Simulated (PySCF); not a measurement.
Input for PySCF:
```python
from pyscf import gto, scf, dft

mol = gto.M(
    atom='''
Cl    2.128049   -0.174918    0.031815
C     0.623878    0.201282    0.021749
C    -0.594925    0.603038    0.018361
Cl   -2.095495   -0.208691   -0.050065
H    -0.727139    1.695439    0.069579
''',
    basis='sto-3g',
    charge=1,
    spin=0,
    verbose=4,
)

mf = dft.RKS(mol)
mf.xc = 'lda,vwn'
mf.kernel()
mf.analyze()
```

Q: What does this run give for the HOMO-LUMO gap, total energy, nuclear repulsion energy, HOMO energy, number of basis functions?

A: 
```yaml
HOMO-LUMO gap: 1.09 eV
total_energy: -982.0548 Eh
nuclear_repulsion_energy: 167.0750 Eh
HOMO energy: -12.23 eV
number_of_basis_functions: 29
```
